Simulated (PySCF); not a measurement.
PySCF input for CH₁₀N₂Si₃, SMILES [SiH2]1[Si@@H](N[SiH2]C1)N, CAM-B3LYP/def2-TZVP. Geometry: PBE0-D3(BJ)/def2-SVP. The structure was generated by enumeration; whether it is a known compound was not checked. One conformer was computed; it need not be the lowest.

```python
import numpy as np
from pyscf import gto, scf, dft, lo
from pyscf.data import radii

mol = gto.M(
    atom='''
    N     2.27132907   -0.42858955   -1.35280598
    Si    1.35783874   -0.14448140    0.08774141
    N     0.12664157   -1.32101997    0.52318386
    Si   -1.57913510   -0.95229167    0.59571611
    C    -1.75260767    0.69714780   -0.29720520
    Si   -0.13402524    1.66186094   -0.07210468
    H     3.09965141   -1.01228446   -1.33020376
    H     1.82196679   -0.46511906   -2.26045727
    H     2.39835343   -0.07674704    1.15957991
    H     0.42457896   -2.24662702    0.82231984
    H    -2.08433083   -0.82772357    2.00262357
    H    -2.38475123   -2.03634931   -0.05443077
    H    -1.88567932    0.49826286   -1.37438204
    H    -2.63354443    1.25983259    0.04897699
    H     0.11679143    2.62310153   -1.19174739
    H    -0.16868213    2.43680328    1.20936742
    ''',
    basis='def2-TZVP',
    charge=0,
    spin=0,
    max_memory=1600,
    verbose=4,
)
mf = dft.RKS(mol, xc='cam-b3lyp').density_fit(auxbasis='def2-universal-jkfit')
mf.grids.level = 3
mf.conv_tol = 1e-10
mf.max_cycle = 100
mf.kernel()
mf.analyze()

# [left out here: the lines that compute and print the populations, bond orders and multipoles]
```

Program output:

```
PySCF version 2.14.0

[INPUT] verbose = 4
[INPUT] num. atoms = 16
[INPUT] num. electrons = 72
[INPUT] charge = 0
[INPUT] spin (= nelec alpha-beta = 2S) = 0
[INPUT] symmetry False subgroup None
[INPUT] Mole.unit = angstrom
[INPUT] Symbol           X                Y                Z      unit          X                Y                Z       unit  Magmom
[INPUT]  1 N      2.271329070000  -0.428589550000  -1.352805980000 AA    4.292189881063  -0.809916869351  -2.556432801874 Bohr   0.0
[INPUT]  2 Si     1.357838740000  -0.144481400000   0.087741410000 AA    2.565943339925  -0.273030276094   0.165807234683 Bohr   0.0
[INPUT]  3 N      0.126641570000  -1.321019970000   0.523183860000 AA    0.239317883285  -2.496365948381   0.988674208193 Bohr   0.0
[INPUT]  4 Si    -1.579135100000  -0.952291670000   0.595716110000 AA   -2.984132852688  -1.799570447005   1.125740295891 Bohr   0.0
[INPUT]  5 C     -1.752607670000   0.697147800000  -0.297205200000 AA   -3.311948500112   1.317418410343  -0.561636430797 Bohr   0.0
[INPUT]  6 Si    -0.134025240000   1.661860940000  -0.072104680000 AA   -0.253270997379   3.140462033712  -0.136258097499 Bohr   0.0
[INPUT]  7 H      3.099651410000  -1.012284460000  -1.330203760000 AA    5.857492246522  -1.912940389553  -2.513720796267 Bohr   0.0
[INPUT]  8 H      1.821966790000  -0.465119060000  -2.260457270000 AA    3.443018241153  -0.878947638715  -4.271645156582 Bohr   0.0
[INPUT]  9 H      2.398353430000  -0.076747040000   1.159579910000 AA    4.532231132611  -0.145030886471   2.191288449448 Bohr   0.0
[INPUT] 10 H      0.424578960000  -2.246627020000   0.822319840000 AA    0.802337952653  -4.245509771848   1.553959284396 Bohr   0.0
[INPUT] 11 H     -2.084330830000  -0.827723570000   2.002623570000 AA   -3.938814421687  -1.564170854147   3.784410077899 Bohr   0.0
[INPUT] 12 H     -2.384751230000  -2.036349310000  -0.054430770000 AA   -4.506526699920  -3.848142489847  -0.102859248049 Bohr   0.0
[...]
pop of  0 N 4dx2-y2       0.00019
pop of  0 N 4f-3          0.00044
pop of  0 N 4f-2          0.00013
pop of  0 N 4f-1          0.00018
pop of  0 N 4f+0          0.00019
pop of  0 N 4f+1          0.00087
pop of  0 N 4f+2          0.00012
pop of  0 N 4f+3          0.00023
pop of  1 Si 1s           1.99999
pop of  1 Si 2s           1.99964
pop of  1 Si 3s           0.99569
pop of  1 Si 4s           0.00276
pop of  1 Si 5s           0.00033
pop of  1 Si 2px          1.99984
pop of  1 Si 2py          1.99984
pop of  1 Si 2pz          1.99984
pop of  1 Si 3px          0.73485
pop of  1 Si 3py          0.74234
pop of  1 Si 3pz          0.68473
pop of  1 Si 4px          0.00638
pop of  1 Si 4py          0.00903
pop of  1 Si 4pz          0.00787
pop of  1 Si 5px          0.00108
pop of  1 Si 5py          0.00075
pop of  1 Si 5pz          0.00142
pop of  1 Si 6px          0.00015
pop of  1 Si 6py          0.00008
pop of  1 Si 6pz          0.00016
pop of  1 Si 3dxy         0.01519
pop of  1 Si 3dyz         0.01194
pop of  1 Si 3dz^2        0.00958
pop of  1 Si 3dxz         0.01490
pop of  1 Si 3dx2-y2      0.00544
pop of  1 Si 4dxy         0.00216
pop of  1 Si 4dyz         0.00059
pop of  1 Si 4dz^2        0.00113
pop of  1 Si 4dxz         0.00414
pop of  1 Si 4dx2-y2      0.00124
pop of  1 Si 4f-3         0.00044
pop of  1 Si 4f-2         0.00085
pop of  1 Si 4f-1         0.00020
pop of  1 Si 4f+0         0.00039
pop of  1 Si 4f+1         0.00128
pop of  1 Si 4f+2         0.00087
pop of  1 Si 4f+3         0.00080
pop of  2 N 1s            1.99992
pop of  2 N 2s            1.36113
pop of  2 N 3s            0.00191
pop of  2 N 4s            0.00242
pop of  2 N 5s            0.00025
pop of  2 N 2px           1.40157
pop of  2 N 2py           1.33542
pop of  2 N 2pz           1.68034
pop of  2 N 3px           0.00148
pop of  2 N 3py           0.00341
pop of  2 N 3pz           0.01966
pop of  2 N 4px           0.00220
pop of  2 N 4py           0.00074
pop of  2 N 4pz           0.00057
pop of  2 N 3dxy          0.00086
pop of  2 N 3dyz          0.00087
pop of  2 N 3dz^2         0.00197
pop of  2 N 3dxz          0.00022
pop of  2 N 3dx2-y2       0.00074
pop of  2 N 4dxy          0.00024
pop of  2 N 4dyz          0.00016
pop of  2 N 4dz^2         0.00032
pop of  2 N 4dxz          0.00015
pop of  2 N 4dx2-y2       0.00027
pop of  2 N 4f-3          0.00027
pop of  2 N 4f-2          0.00017
pop of  2 N 4f-1          0.00031
pop of  2 N 4f+0          0.00043
pop of  2 N 4f+1          0.00036
pop of  2 N 4f+2          0.00014
pop of  2 N 4f+3          0.00038
pop of  3 Si 1s           1.99999
pop of  3 Si 2s           1.99964
pop of  3 Si 3s           1.00302
pop of  3 Si 4s           0.00298
pop of  3 Si 5s           0.00027
pop of  3 Si 2px          1.99984
pop of  3 Si 2py          1.99984
pop of  3 Si 2pz          1.99984
pop of  3 Si 3px          0.59731
pop of  3 Si 3py          0.72601
pop of  3 Si 3pz          0.81357
pop of  3 Si 4px          0.00724
pop of  3 Si 4py          0.00646
pop of  3 Si 4pz          0.00833
pop of  3 Si 5px          0.00144
pop of  3 Si 5py          0.00109
pop of  3 Si 5pz          0.00095
pop of  3 Si 6px          0.00016
pop of  3 Si 6py          0.00012
pop of  3 Si 6pz          0.00009
pop of  3 Si 3dxy         0.00732
pop of  3 Si 3dyz         0.00637
pop of  3 Si 3dz^2        0.00798
pop of  3 Si 3dxz         0.01747
pop of  3 Si 3dx2-y2      0.00785
pop of  3 Si 4dxy         0.00256
pop of  3 Si 4dyz         0.00117
pop of  3 Si 4dz^2        0.00215
pop of  3 Si 4dxz         0.00109
pop of  3 Si 4dx2-y2      0.00171
pop of  3 Si 4f-3         0.00034
pop of  3 Si 4f-2         0.00022
pop of  3 Si 4f-1         0.00016
pop of  3 Si 4f+0         0.00058
pop of  3 Si 4f+1         0.00084
pop of  3 Si 4f+2         0.00037
pop of  3 Si 4f+3         0.00043
pop of  4 C 1s            1.99989
pop of  4 C 2s            1.09485
pop of  4 C 3s            0.00083
pop of  4 C 4s            0.00306
pop of  4 C 5s            0.00028
pop of  4 C 2px           1.19176
pop of  4 C 2py           1.23053
pop of  4 C 2pz           1.15599
pop of  4 C 3px           0.00211
pop of  4 C 3py           0.00128
pop of  4 C 3pz           0.00142
pop of  4 C 4px           0.00045
pop of  4 C 4py           0.00091
pop of  4 C 4pz           0.00033
pop of  4 C 3dxy          0.00062
pop of  4 C 3dyz          0.00093
pop of  4 C 3dz^2         0.00086
pop of  4 C 3dxz          0.00079
pop of  4 C 3dx2-y2       0.00069
pop of  4 C 4dxy          0.00043
pop of  4 C 4dyz          0.00013
pop of  4 C 4dz^2         0.00051
pop of  4 C 4dxz          0.00044
pop of  4 C 4dx2-y2       0.00028
pop of  4 C 4f-3          0.00079
pop of  4 C 4f-2          0.00010
pop of  4 C 4f-1          0.00024
pop of  4 C 4f+0          0.00085
pop of  4 C 4f+1          0.00009
pop of  4 C 4f+2          0.00007
pop of  4 C 4f+3          0.00003
pop of  5 Si 1s           1.99999
pop of  5 Si 2s           1.99963
pop of  5 Si 3s           1.08791
pop of  5 Si 4s           0.00226
pop of  5 Si 5s           0.00026
pop of  5 Si 2px          1.99983
pop of  5 Si 2py          1.99983
pop of  5 Si 2pz          1.99983
pop of  5 Si 3px          0.77741
pop of  5 Si 3py          0.85782
pop of  5 Si 3pz          0.84400
pop of  5 Si 4px          0.00650
pop of  5 Si 4py          0.00640
pop of  5 Si 4pz          0.00600
pop of  5 Si 5px          0.00079
pop of  5 Si 5py          0.00041
pop of  5 Si 5pz          0.00063
pop of  5 Si 6px          0.00008
pop of  5 Si 6py          0.00007
pop of  5 Si 6pz          0.00007
pop of  5 Si 3dxy         0.01160
pop of  5 Si 3dyz         0.00711
pop of  5 Si 3dz^2        0.00885
pop of  5 Si 3dxz         0.00203
pop of  5 Si 3dx2-y2      0.00225
pop of  5 Si 4dxy         0.00124
pop of  5 Si 4dyz         0.00362
pop of  5 Si 4dz^2        0.00086
pop of  5 Si 4dxz         0.00069
pop of  5 Si 4dx2-y2      0.00132
pop of  5 Si 4f-3         0.00082
pop of  5 Si 4f-2         0.00022
pop of  5 Si 4f-1         0.00128
pop of  5 Si 4f+0         0.00017
pop of  5 Si 4f+1         0.00006
pop of  5 Si 4f+2         0.00043
pop of  5 Si 4f+3         0.00023
pop of  6 H 1s            0.75574
pop of  6 H 2s            0.00490
pop of  6 H 3s            0.00371
pop of  6 H 2px           0.00087
pop of  6 H 2py           0.00138
pop of  6 H 2pz           0.00014
pop of  7 H 1s            0.75941
pop of  7 H 2s            0.00474
pop of  7 H 3s            0.00367
pop of  7 H 2px           0.00051
pop of  7 H 2py           0.00122
pop of  7 H 2pz           0.00062
pop of  8 H 1s            1.12011
pop of  8 H 2s            0.00243
pop of  8 H 3s            0.00100
pop of  8 H 2px           0.00202
pop of  8 H 2py           0.00013
pop of  8 H 2pz           0.00217
pop of  9 H 1s            0.75898
pop of  9 H 2s            0.00428
pop of  9 H 3s            0.00350
pop of  9 H 2px           0.00035
pop of  9 H 2py           0.00067
pop of  9 H 2pz           0.00123
pop of  10 H 1s           1.13286
pop of  10 H 2s           0.00247
pop of  10 H 3s           0.00157
pop of  10 H 2px          0.00050
pop of  10 H 2py          0.00008
pop of  10 H 2pz          0.00413
pop of  11 H 1s           1.12263
pop of  11 H 2s           0.00232
pop of  11 H 3s           0.00122
pop of  11 H 2px          0.00117
pop of  11 H 2py          0.00239
pop of  11 H 2pz          0.00084
pop of  12 H 1s           0.86327
pop of  12 H 2s           0.00324
pop of  12 H 3s           0.00213
pop of  12 H 2px          0.00011
pop of  12 H 2py          0.00013
pop of  12 H 2pz          0.00057
pop of  13 H 1s           0.86042
pop of  13 H 2s           0.00330
pop of  13 H 3s           0.00220
pop of  13 H 2px          0.00041
pop of  13 H 2py          0.00027
pop of  13 H 2pz          0.00007
pop of  14 H 1s           1.08732
pop of  14 H 2s           0.00233
pop of  14 H 3s           0.00050
pop of  14 H 2px          0.00013
pop of  14 H 2py          0.00146
pop of  14 H 2pz          0.00197
pop of  15 H 1s           1.08781
pop of  15 H 2s           0.00223
pop of  15 H 3s           0.00052
pop of  15 H 2px          0.00004
pop of  15 H 2py          0.00097
pop of  15 H 2pz          0.00254
 [note: PySCF takes these on meta-Lowdin orbitals]
 ** Mulliken atomic charges  **
charge of    0N =     -0.74244
charge of    1Si =      0.74208
charge of    2N =     -0.81890
charge of    3Si =      0.77319
charge of    4C =     -0.69154
charge of    5Si =      0.36747
charge of    6H =      0.23326
charge of    7H =      0.22983
charge of    8H =     -0.12787
charge of    9H =      0.23099
charge of   10H =     -0.14161
charge of   11H =     -0.13057
charge of   12H =      0.13057
charge of   13H =      0.13334
charge of   14H =     -0.09370
charge of   15H =     -0.09410
Dipole moment(X, Y, Z, Debye):  0.36732, -1.34318, -1.08692
Mulliken charges [-0.6064  0.382  -0.5055  0.3903 -0.4593  0.1469  0.2274  0.2253 -0.0599
  0.2068 -0.0689 -0.0674  0.1362  0.1361 -0.0415 -0.0419] spin [0. 0. 0. 0. 0. 0. 0. 0. 0. 0. 0. 0. 0. 0. 0. 0.]
lowdin charges [-0.2743  0.0219 -0.2023  0.187  -0.5053  0.2002  0.1534  0.1522 -0.0391
  0.1681 -0.047  -0.0458  0.1512  0.1443 -0.0345 -0.0301] spin [0. 0. 0. 0. 0. 0. 0. 0. 0. 0. 0. 0. 0. 0. 0. 0.]
meta_lowdin charges [-0.7424  0.7421 -0.8189  0.7732 -0.6915  0.3675  0.2333  0.2298 -0.1279
  0.231  -0.1416 -0.1306  0.1306  0.1333 -0.0937 -0.0941] spin [0. 0. 0. 0. 0. 0. 0. 0. 0. 0. 0. 0. 0. 0. 0. 0.]
IAO charges [-0.8632  0.8849 -0.9654  0.9459 -0.8457  0.4733  0.2651  0.2621 -0.1575
  0.2614 -0.1746 -0.1616  0.1575  0.1609 -0.1212 -0.1219] spin [0. 0. 0. 0. 0. 0. 0. 0. 0. 0. 0. 0. 0. 0. 0. 0.]
bond order N1-Si2: Mayer 1.151, Wiberg (Lowdin) 1.537
bond order Si2-N3: Mayer 1.070, Wiberg (Lowdin) 1.360
bond order Si2-Si4: Mayer 0.045, Wiberg (Lowdin) 0.212
bond order N3-Si4: Mayer 1.099, Wiberg (Lowdin) 1.387
bond order Si2-C5: Mayer -0.001, Wiberg (Lowdin) 0.101
bond order Si4-C5: Mayer 0.974, Wiberg (Lowdin) 1.156
bond order Si2-Si6: Mayer 0.952, Wiberg (Lowdin) 0.994
bond order Si4-Si6: Mayer 0.041, Wiberg (Lowdin) 0.205
bond order C5-Si6: Mayer 0.949, Wiberg (Lowdin) 1.167
bond order N1-H7: Mayer 0.924, Wiberg (Lowdin) 0.957
bond order N1-H8: Mayer 0.925, Wiberg (Lowdin) 0.960
bond order Si2-H9: Mayer 0.953, Wiberg (Lowdin) 0.902
bond order N3-H10: Mayer 0.907, Wiberg (Lowdin) 0.896
bond order Si4-H11: Mayer 0.952, Wiberg (Lowdin) 0.927
bond order Si4-H12: Mayer 0.949, Wiberg (Lowdin) 0.927
bond order C5-H13: Mayer 0.929, Wiberg (Lowdin) 0.840
bond order C5-H14: Mayer 0.939, Wiberg (Lowdin) 0.854
bond order Si6-H15: Mayer 0.958, Wiberg (Lowdin) 0.932
bond order Si6-H16: Mayer 0.955, Wiberg (Lowdin) 0.924
dipole / D [ 0.3673 -1.3432 -1.0869] traceless quadrupole (Buckingham) / D A [[-0.1358 -8.2253 -0.5034]
 [-8.2253 -0.1914  0.648 ]
 [-0.5034  0.648   0.3272]]
ESP charges [-1.1786  0.7957 -0.8379  0.4736 -0.4129  0.198   0.4312  0.4346 -0.158
  0.3837 -0.1137 -0.1164  0.1439  0.1269 -0.082  -0.0882]
```

The run converged.
